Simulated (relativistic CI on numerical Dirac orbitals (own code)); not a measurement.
# Electric-dipole transitions in Ac LXXII

Computed by Dirac-Coulomb-Breit CI, KLI orbitals optimised for each configuration, model QED, unscaled Slater integrals (own radial code, finite nucleus).

Configurations in the expansion (outside the closed core [Ne]): 3s2 3p6, 3s2 3p5 3d, 3s 3p6 3d, 3s2 3p5 4s, 3s2 3p5 4p, 3s2 3p5 4d, 3s2 3p5 4f, 3s 3p6 4s, 3p6 3d 4p, 3s 3p6 4p, 3s 3p6 4d, 3s 3p6 4f, 3s2 3p5 5s, 3s2 3p5 5p, 3s2 3p5 5d, 3s2 3p5 5f, 3s2 3p5 5g, 3s 3p6 5s, 3s 3p6 5p, 3s2 3p5 6s, 3s 3p6 5d, 3s2 3p5 6p, 3p6 3d2, 3p5 3d3, 3p5 3d2 4s, 3p5 3d2 4p, 3p5 3d2 4d, 3p5 3d2 4f, 3p6 3d 4s, 3p5 3d 4s2, 3p5 3d 4s 4p, 3p5 3d 4s 4d, 3p5 3d 4s 4f. Double excitations out of closed p, d and f shells are left out; levels of such configurations are missing from the list, as are those of other unlisted configurations, and high levels can miss mixing partners. These lack a partner that the ground configuration has and come out too high: 3s2 3p5 5s, 3s2 3p5 5p, 3s2 3p5 5d, 3s2 3p5 5f, 3s2 3p5 5g.

```csv
λ vac (Å),Lower,Upper,A (s⁻¹),gf,Branching (%)
2.2143,3s2 3p5 3d 3F°_4 [6],3s2 3p5 5f 3G_5 [209],1.62e+14,1.31e+00,69.2
2.8659,3s2 3p6 1S_0 [1],3s2 3p5 4d 1P°_1 [121],4.66e+14,1.72e+00,99.9
2.9991,3s2 3p5 3d 3F°_2 [10],3s2 3p5 4f 3G_3 [177],4.40e+14,4.16e+00,93.6
3.0004,3s2 3p5 3d 3P°_0 [2],3s2 3p5 4f 3D_1 [129],2.26e+14,9.16e-01,46.6
3.0031,3s 3p6 3d 3D_1 [14],3s 3p6 4f 3F°_2 [185],3.97e+14,2.69e+00,80.6
3.0046,3s2 3p5 3d 3P°_1 [3],3s2 3p5 4f 3D_2 [131],2.68e+14,1.82e+00,56.0
3.0071,3s2 3p5 3d 3D°_2 [5],3s2 3p5 4f 3F_3 [132],3.49e+14,3.32e+00,74.0
3.0075,3s 3p6 3d 3D_2 [15],3s 3p6 4f 3F°_3 [186],4.34e+14,4.12e+00,87.8
3.0077,3s2 3p5 3d 3F°_3 [4],3s2 3p5 4f 3G_4 [130],4.36e+14,5.33e+00,93.4
3.0272,3s2 3p5 3d 3D°_1 [11],3s2 3p5 4f 3F_2 [178],3.84e+14,2.64e+00,82.6
3.1185,3s2 3p5 3d 3P°_2 [12],3s2 3p5 4f 3D_3 [179],4.34e+14,4.43e+00,95.0
3.1209,3s 3p6 3d 3D_3 [16],3s 3p6 4f 3F°_4 [187],4.52e+14,5.94e+00,95.1
3.1211,3s2 3p5 3d 3F°_3 [13],3s2 3p5 4f 3G_4 [180],4.50e+14,5.91e+00,100.0
3.1220,3s2 3p5 3d 3F°_4 [6],3s2 3p5 4f 3G_5 [133],4.49e+14,7.21e+00,100.0
3.1226,3s2 3p5 3d 1D°_2 [7],3s2 3p5 4f 1F_3 [134],3.77e+14,3.85e+00,82.3
3.1287,3s2 3p5 3d 3D°_3 [8],3s2 3p5 4f 3F_4 [137],4.02e+14,5.31e+00,89.2
3.1296,3s 3p6 3d 1D_2 [17],3s 3p6 4f 1F°_3 [188],4.32e+14,4.44e+00,91.6
3.1545,3s2 3p5 3d 1P°_1 [9],3s2 3p5 4f 1D_2 [139],3.60e+14,2.69e+00,81.1
10.721,3s2 3p5 3d 3F°_3 [4],3s 3p6 3d 3D_2 [15],1.65e+13,1.42e+00,69.8
10.724,3s2 3p5 3d 3F°_4 [6],3s 3p6 3d 3D_3 [16],1.51e+13,1.83e+00,64.8
```

Terms are leading LS components. Brackets give the number of a level in order of energy, since labels repeat. The list gives strong lines, with weight on those to low levels, without lines whose two gauges differ by over a factor of 2.5, among the lowest 400 of 2042 levels, so that lines to higher ones, which can be the strongest, are missing. Levels whose partners in the same complex of configurations lie outside the list can be far off, and so can their lines. Rates are taken at the computed energies, electric ones in the length gauge.

At this charge energies of transitions that change n are usually good to better than 1 %, and those within a shell (Δn = 0) to a few per cent.

LS names give the leading component of a level, which can be under half, so a name can repeat, a term be missing and a line seem to break the LS rules.

Run time: the run behind this took 3.3 s of wall time on one thread of Arm Neoverse V2. The host was shared, so the time is rough.
